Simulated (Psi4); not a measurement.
C2H7O (SMILES C[OH+]C), charge +1, singlet, geometry from GFN2-xTB, with bond 8-3 at 1.3 times its length.

Here is a job for Psi4.
```
memory 2 GB

molecule mol {
1 1
C    -0.002231    1.216252   -0.237157
O     0.062536   -0.002934    0.545532
C     0.018553   -1.212997   -0.252606
H     0.037133    2.060339    0.449885
H     0.874227    1.243769   -0.883843
H    -0.908753    1.263320   -0.841643
H     0.072429   -2.064957    0.423650
H    -1.158791   -1.284342   -1.039281
H     0.895283   -1.217288   -0.899494
H    -0.681439   -0.013357    1.183507
}

set {
  basis sto-3g
  reference rks
}

energy('tpss')
print_variables()
```

What does this run give for the total energy, nuclear repulsion energy, number of basis functions?


```
Item                             Result
-------------------------  ------------
total energy               -153.4182 Eh
nuclear repulsion energy     90.1191 Eh
number of basis functions            22
```

Roughly what does it cost on one core?

very roughly 16 core-seconds.
